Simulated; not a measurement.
The nuclear charge of the thorium ion Th2+ is varied continuously with 88 electrons held in [Rn] 5f1 6d1. All-electron calculation, Dirac Kohn-Sham, PBE, spin-unpolarised, spherical densities, finite nucleus; open shells fill j = l - 1/2 first; Fermi nuclear charge, rms radius 5.7848 fm. Program: a radial shooting solver on a logarithmic mesh with Libxc functionals. By the Hellmann-Feynman theorem dE/dZ = E(electron-nucleus)/Z, the electronic potential at the nucleus (averaged over a nucleus of fixed radius).

| Z | E (hartree) | E(electron-nucleus)/Z (hartree) | HOMO | e(HOMO) (eV) | <r> HOMO (bohr) |
|---|---|---|---|---|---|
| 89.6 | -26220.2454 | -750.185 | 5f5/2 | -8.900 | 1.811 |
| 89.8 | -26370.5695 | -753.057 | 5f5/2 | -11.246 | 1.717 |
| 90 | -26521.4684 | -755.934 | 5f5/2 | -13.725 | 1.644 |
| 90.2 | -26672.9434 | -758.818 | 6d3/2 | -15.787 | 2.744 |
| 90.4 | -26824.9959 | -761.708 | 6d3/2 | -17.665 | 2.670 |
| 90.6 | -26977.6273 | -764.606 | 6d3/2 | -19.607 | 2.603 |
| 90.8 | -27130.8390 | -767.512 | 6d3/2 | -21.610 | 2.542 |
| 91 | -27284.6326 | -770.426 | 6d3/2 | -23.671 | 2.485 |

The central difference of E at Z = 90 is -755.935 hartree, to compare with the third column; the second derivative is -14.4 hartree.

Time and hardware: 8 timed runs behind this needed 0.18 to 0.2 s of wall time each (median 0.19 s), on one thread (processor not recorded).
